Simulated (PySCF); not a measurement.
# ¹⁷O chemical shifts

All values are calculated (PySCF 2.14.0 with density-fitted response routines): PBE0/pcSseg-1 with gauge-including orbitals, GFN2-xTB structure. No relativistic terms, single conformer, rapidly exchanging positions averaged, isolated molecule.

Shieldings were converted by a linear fit to measured shifts: ¹⁷O (scatter 10.7 ppm rms, 12.2 ppm with the 3 outliers that the fit left out vs liquid water, solution or neat liquid). A few per cent of atoms miss by over 2 rms, more outside the fitted compound classes.

Q: Give the ¹⁷O shifts of `C=CCc1ncno1`.

A: 
```
   compound           environment  δ (ppm)
C=CCc1ncno1  aromatic ring oxygen    340.4
```

Q: Order these by ¹⁷O shift, lowest first.
A. CC#C[Si@H](N)C(=O)C[SiH3]
B. C#C[Si@@H]([SiH2]N)[C@H](C)C=O
C. C/C=C\[Si@@H]1N[SiH2]CC1=O
D. C[SiH2]Oc1ncns1
E. CC(=O)N[Si@H]1C=CC[SiH2]1
F. N#C[SiH2]O[SiH2]CC1CC1

A: F (-23.4 ppm, oxygen bonded to 2 Si), D (85.3 ppm, oxygen bonded to C, Si), E (367.6 ppm, amide-type carbonyl oxygen), B (568.2 ppm, aldehyde oxygen), A (683.2 ppm, carbonyl oxygen), C (719.7 ppm, carbonyl oxygen).

In solution the two oxygens of a carboxylic acid give one averaged line by proton exchange, and hydrogen bonding shields acid and N–H amide carbonyl oxygens by tens of ppm; neither is in these numbers.

Run times: 7 timed runs behind this (PBE0/pcSseg-1 NMR shielding; inputs of 14 to 20 atoms) took 23 s to 1.9 min of wall time each (median 85 s), on one thread of various Arm Neoverse and Intel Xeon processors. The hosts were shared, so the times are rough.
